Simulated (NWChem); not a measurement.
# AlPH$_{6}$; SMILES of its parts P.[AlH3]

```xyz
8

Al     0.0017     1.3883     0.0060
H     -0.0508     1.7021     1.5757
H      1.4039     1.5222    -0.7574
H     -1.3503     1.5075    -0.8456
P      0.0036    -1.1422     0.2040
H      1.0585    -1.7740     0.9098
H      0.0405    -1.9206    -0.9804
H     -1.0920    -1.7752     0.8436
```
Atoms are numbered in this order, from 1.

All runs: NWChem. The geometry was optimised at PBE0/def2-SVP. Static field.

For level B3LYP/def2-SVPD:

| Item | Value |
|---|---|
| isotropic polarisability (bohr³) | 65.1 |
| anisotropy (bohr³) | 17.9 |

How do the values read with level PBE/def2-SVPD instead?


- isotropic polarisability (bohr³) = 67.9
- anisotropy (bohr³) = 21.0
